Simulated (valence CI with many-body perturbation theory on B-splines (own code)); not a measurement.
# Hs XCV: electric-dipole lines

Calculated by valence CI with perturbative core correlation (CI+MBPT): four valence electrons over a frozen Dirac-Fock core [Ne], a basis of 11 s, 11 p, 9 d, 7 f, 5 g, 2 h, 1 i functions for each j, with the one-electron correlation potential Σ1 (screened to all orders), the two-electron term Σ2, the three-electron term Σ3, Breit, model QED; selected single and double excitations, second order for the rest (own B-spline code, finite nucleus).

The last digits are not significant, and no measured levels were compared; by estimate large intervals hold to a few tenths of a per cent, small ones and those within an open d or f shell to about a per cent.

Lines 1 to 50 of 274 in falling wavelength, among levels below 458.86 Ry, chosen from the strongest by gf and those to the six lowest levels. Wavelengths and rates use the calculated energies. Electric multipoles are in the length gauge, E1 and E2 with the static RPA response of the core. Weak lines are less certain than strong ones. Lines between different terms over intervals too small for the method are left out, as are lines whose strength nearly cancels. The highest levels of a list are the least certain.

Levels are named by their leading jj configuration (3d3/2^4 stands for four electrons in 3d with j = 3/2), which in mixed levels can hold well under half, so a name can repeat and another be missing. Letters in brackets count levels of one name in rising energy.

| λ vac (Å) | Upper | Lower | A (s⁻¹) | S (a.u.) with core polarisation | S without |
| --- | --- | --- | --- | --- | --- |
| 46.80 | (3s 3p1/2 3d3/2^2) J=3 | (3s 3p1/2 3p3/2 3d3/2) J=2 [e] | 1.47e+10 | 5.19e-03 | 5.26e-03 |
| 46.64 | (3s 3p1/2 3p3/2 3d3/2) J=4 | (3s^2 3p3/2 3d3/2) J=3 | 2.62e+10 | 1.18e-02 | 1.20e-02 |
| 42.83 | (3s 3p1/2 3p3/2 3d5/2) J=4 [b] | (3s^2 3p3/2 3d5/2) J=3 | 1.56e+10 | 5.44e-03 | 5.51e-03 |
| 42.00 | (3s 3p1/2 3p3/2 3d3/2) J=1 [c] | (3s^2 3p3/2 3d3/2) J=1 | 3.50e+10 | 3.84e-03 | 3.89e-03 |
| 41.99 | (3s 3p1/2 3d3/2^2) J=2 [b] | (3s 3p1/2 3p3/2 3d3/2) J=2 [f] | 2.47e+10 | 4.52e-03 | 4.57e-03 |
| 41.74 | (3s 3p1/2 3p3/2 3d3/2) J=3 [a] | (3s 3p1/2 3p3/2^2) J=2 [b] | 1.56e+10 | 3.93e-03 | 3.98e-03 |
| 41.39 | (3s 3p1/2 3p3/2 3d5/2) J=5 | (3s^2 3p3/2 3d5/2) J=4 | 5.20e+10 | 2.00e-02 | 2.03e-02 |
| 40.98 | (3s 3p1/2 3p3/2^2) J=3 | (3s^2 3p3/2^2) J=2 | 4.41e+10 | 1.05e-02 | 1.06e-02 |
| 40.49 | (3s 3p1/2 3p3/2 3d5/2) J=4 [c] | (3s^2 3p3/2 3d5/2) J=3 | 3.98e+10 | 1.17e-02 | 1.19e-02 |
| 40.42 | (3s 3p1/2^2 3p3/2) J=2 | (3s^2 3p1/2 3p3/2) J=2 | 3.24e+10 | 5.28e-03 | 5.35e-03 |
| 39.98 | (3s 3p1/2 3p3/2 3d5/2) J=2 [c] | (3s^2 3p3/2 3d5/2) J=1 | 3.24e+10 | 5.12e-03 | 5.17e-03 |
| 39.91 | (3s 3p1/2 3p3/2 3d5/2) J=3 [b] | (3s^2 3p3/2 3d5/2) J=2 | 5.46e+10 | 1.20e-02 | 1.21e-02 |
| 39.46 | (3s 3p1/2 3p3/2 3d5/2) J=1 [c] | (3s^2 3p3/2 3d5/2) J=1 | 5.55e+10 | 5.05e-03 | 5.11e-03 |
| 39.34 | (3s 3p1/2 3p3/2 3d3/2) J=3 [c] | (3s^2 3p3/2 3d3/2) J=3 | 5.83e+10 | 1.23e-02 | 1.24e-02 |
| 39.23 | (3s 3p1/2^2 3d5/2) J=3 | (3s^2 3p1/2 3d5/2) J=3 | 4.66e+10 | 9.71e-03 | 9.83e-03 |
| 38.92 | (3p1/2^2 3p3/2 3d3/2) J=1 | (3s 3p1/2 3p3/2 3d3/2) J=1 [c] | 6.29e+10 | 5.49e-03 | 5.55e-03 |
| 38.82 | (3s 3p1/2^2 3p3/2) J=2 | (3s^2 3p1/2 3p3/2) J=1 | 4.66e+10 | 6.73e-03 | 6.81e-03 |
| 38.66 | (3s 3p1/2^2 3d5/2) J=3 | (3s^2 3p1/2 3d5/2) J=2 | 7.14e+10 | 1.42e-02 | 1.44e-02 |
| 38.31 | (3s 3p1/2 3p3/2 3d3/2) J=2 [b] | (3s 3p1/2 3p3/2^2) J=1 [a] | 4.05e+10 | 5.62e-03 | 5.69e-03 |
| 38.23 | (3p1/2^2 3p3/2 3d3/2) J=2 | (3s 3p1/2 3p3/2 3d3/2) J=3 [b] | 4.26e+10 | 5.87e-03 | 5.94e-03 |
| 38.13 | (3s 3p1/2 3p3/2 3d5/2) J=2 [b] | (3s^2 3p3/2 3d5/2) J=2 | 4.80e+10 | 6.56e-03 | 6.64e-03 |
| 37.78 | (3s 3p1/2^2 3d3/2) J=1 | (3s^2 3p1/2 3d3/2) J=2 | 8.89e+10 | 7.10e-03 | 7.18e-03 |
| 37.76 | (3p1/2^2 3p3/2 3d3/2) J=3 | (3s 3p1/2 3p3/2 3d3/2) J=2 [d] | 3.19e+10 | 5.93e-03 | 5.99e-03 |
| 37.64 | (3s 3p1/2 3p3/2 3d5/2) J=2 [c] | (3s^2 3p3/2 3d5/2) J=3 | 4.70e+10 | 6.18e-03 | 6.25e-03 |
| 37.60 | (3s 3p1/2 3p3/2 3d3/2) J=2 [b] | (3s 3p1/2 3p3/2^2) J=2 [b] | 4.29e+10 | 5.63e-03 | 5.70e-03 |
| 37.35 | (3s 3p1/2^2 3d3/2) J=1 | (3s 3p1/2^2 3p3/2) J=1 | 3.79e+10 | 2.92e-03 | 2.95e-03 |
| 37.32 | (3s 3p1/2 3p3/2 3d5/2) J=2 [d] | (3s^2 3p3/2 3d5/2) J=1 | 3.91e+10 | 5.02e-03 | 5.08e-03 |
| 37.31 | (3s 3p1/2 3p3/2^2) J=2 [b] | (3s^2 3p3/2^2) J=2 | 6.73e+10 | 8.62e-03 | 8.72e-03 |
| 37.29 | (3s 3p1/2 3p3/2 3d5/2) J=3 [d] | (3s^2 3p3/2 3d5/2) J=3 | 5.29e+10 | 9.47e-03 | 9.58e-03 |
| 36.83 | (3s 3p1/2 3p3/2 3d5/2) J=4 [b] | (3s^2 3p3/2 3d5/2) J=4 | 3.11e+10 | 6.91e-03 | 6.99e-03 |
| 36.64 | (3s 3p1/2 3p3/2^2) J=1 [a] | (3s^2 3p3/2^2) J=2 | 5.70e+10 | 4.15e-03 | 4.19e-03 |
| 36.62 | (3s 3p1/2 3d3/2^2) J=3 | (3s 3p1/2 3p3/2 3d3/2) J=2 [c] | 2.76e+10 | 4.68e-03 | 4.73e-03 |
| 36.53 | (3p1/2^2 3p3/2 3d3/2) J=1 | (3p1/2^2 3p3/2^2) J=0 | 4.99e+10 | 3.60e-03 | 3.64e-03 |
| 36.50 | (3s 3p1/2^2 3p3/2) J=1 | (3s^2 3p1/2 3p3/2) J=2 | 9.64e+10 | 6.94e-03 | 7.02e-03 |
| 36.47 | (3p1/2^2 3p3/2 3d3/2) J=3 | (3s 3p1/2 3p3/2 3d3/2) J=3 [c] | 7.43e+10 | 1.24e-02 | 1.26e-02 |
| 36.36 | (3s 3p1/2^2 3d5/2) J=2 | (3s^2 3p1/2 3d5/2) J=3 | 1.05e+11 | 1.25e-02 | 1.26e-02 |
| 36.32 | (3s 3p1/2^2 3d3/2) J=2 | (3s^2 3p1/2 3d3/2) J=2 | 8.13e+10 | 9.62e-03 | 9.73e-03 |
| 36.28 | (3s 3p1/2 3p3/2 3d3/2) J=1 [d] | (3s^2 3p3/2 3d3/2) J=2 | 4.69e+10 | 3.31e-03 | 3.35e-03 |
| 36.21 | (3p1/2^2 3p3/2 3d3/2) J=2 | (3s 3p1/2 3p3/2 3d3/2) J=2 [c] | 7.99e+10 | 9.37e-03 | 9.48e-03 |
| 36.10 | (3s^2 3p1/2 3d3/2) J=2 | (3s^2 3p1/2 3p3/2) J=2 | 3.23e+10 | 3.75e-03 | 3.79e-03 |
| 35.97 | (3s 3p1/2 3p3/2 3d3/2) J=2 [c] | (3s 3p1/2 3p3/2^2) J=2 [b] | 6.75e+10 | 7.76e-03 | 7.84e-03 |
| 35.92 | (3s 3p1/2^2 3d3/2) J=2 | (3s 3p1/2^2 3p3/2) J=1 | 2.94e+10 | 3.36e-03 | 3.40e-03 |
| 35.56 | (3s 3p1/2 3d3/2^2) J=2 [a] | (3s 3p1/2 3p3/2 3d3/2) J=3 [a] | 4.21e+10 | 4.67e-03 | 4.72e-03 |
| 35.42 | (3p1/2^2 3p3/2^2) J=0 | (3s 3p1/2 3p3/2^2) J=1 [a] | 2.04e+11 | 4.48e-03 | 4.53e-03 |
| 35.37 | (3s 3p1/2 3p3/2 3d5/2) J=3 [c] | (3s^2 3p3/2 3d5/2) J=4 | 7.73e+10 | 1.18e-02 | 1.19e-02 |
| 35.27 | (3s 3p1/2 3p3/2 3d5/2) J=2 [d] | (3s^2 3p3/2 3d5/2) J=3 | 3.44e+10 | 3.72e-03 | 3.76e-03 |
| 35.19 | (3s 3p1/2^2 3p3/2) J=1 | (3s^2 3p1/2 3p3/2) J=1 | 4.23e+10 | 2.73e-03 | 2.76e-03 |
| 35.08 | (3s 3p1/2 3p3/2 3d5/2) J=4 [c] | (3s^2 3p3/2 3d5/2) J=4 | 4.09e+10 | 7.85e-03 | 7.93e-03 |
| 34.90 | (3s 3p1/2 3p3/2 3d3/2) J=4 | (3s 3p1/2 3p3/2^2) J=3 | 1.80e+10 | 3.39e-03 | 3.43e-03 |
| 34.82 | (3s^2 3p1/2 3d3/2) J=2 | (3s^2 3p1/2 3p3/2) J=1 | 5.44e+05 | 5.67e-08 | 4.65e-08 |

The calculation behind this took 3.3 min (wall time) on one thread of Arm Neoverse V1. The host was shared, so the time is rough.
